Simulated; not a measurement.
`C=NB(C)[SiH3]` + `BC` → `CBB(C)[SiH3]` + `C=N`  (formal exchange of groups at a B–N bond)

Isolated molecules relaxed with PBE0-D4/def2-TZVP; ΔE leaves out vibrations. CCSD(T)/CBS is the MP2 limit (def2-TZVPP, def2-QZVPP) plus CCSD(T) − MP2 in def2-TZVPP, frozen cores. This one scheme is used for every species. DFT in def2-TZVPP. Each species was taken in one conformer, which may not be the lowest.

```tsv
level	ΔE (eV)
r2SCAN-D4	1.31
PBE0	1.27
HF/def2-QZVPP	1.26
HF/CBS(def2)	1.26
```

**Question.** What does CCSD(T)/CBS give? (Estimate.)

**Answer.** Computed: +1.25 eV. The listed levels differ from it by 0.06, 0.02, 0.01, 0.01 eV.

Largest T1 diagnostic among the species: 0.015.

CCSD(T)/CBS has its own doubt, a few kJ/mol and more with outer-core shells, so smaller differences from it don't rank the levels.

Wall times of runs on species here: CCSD(T)/def2-TZVPP single point (4 runs), 2.5 s to 17 min each. They ran on 2 to 4 threads of Arm Neoverse V2 or Intel Xeon Platinum 8175M (where recorded). Some shared hosts; development build.
